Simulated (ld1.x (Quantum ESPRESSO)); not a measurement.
**Pseudopotential generation for tungsten (W): PAW, PBE, scalar-relativistic.**

```
Element                 : tungsten
Generator               : ld1.x (Quantum ESPRESSO) 7.5
Type                    : PAW
Functional              : PBE
Relativity              : scalar-relativistic
Frozen core             : [Kr] 4d10
Valence charge          : 28
Reference configuration : 4f14 5s2 5p6 5d4 6s1.5 6p0.5
Partial waves           : 5s (bound): rcut 1.75, rcutus 1.90 bohr; 6s (bound): rcut 1.75, rcutus 1.90 bohr; 5p (bound): rcut 0.45, rcutus 0.50 bohr; 6p (bound): rcut 0.45, rcutus 0.50 bohr; 5d (bound): rcut 1.75, rcutus 1.95 bohr; 5d channel at 2.25 Ry: rcut 1.75, rcutus 1.95 bohr; 4f (bound): rcut 0.70, rcutus 0.80 bohr; 4f channel at -0.85 Ry: rcut 0.70, rcutus 0.80 bohr
Local potential         : all-electron potential smoothed inside 0.40 bohr (lloc = -1)
Core correction         : Bessel-smoothed model core, default radius (core density twice the valence density)
Augmentation charge     : PSQ, inside the norm-conserving radii
```

(1) Does the generator finish with these settings?

Answers

(1) No. ld1.x (Quantum ESPRESSO) 7.5 stopped with "compute_chi: chi too large beyond r_c": the function χ = (ε − T − V_loc)φ does not vanish beyond the cutoff radius. The 5p radius of 0.50 bohr lies inside the outermost node of the all-electron wave at 0.57 bohr.

The run behind this lasted 0.14 s of wall time on one thread (processor not recorded).
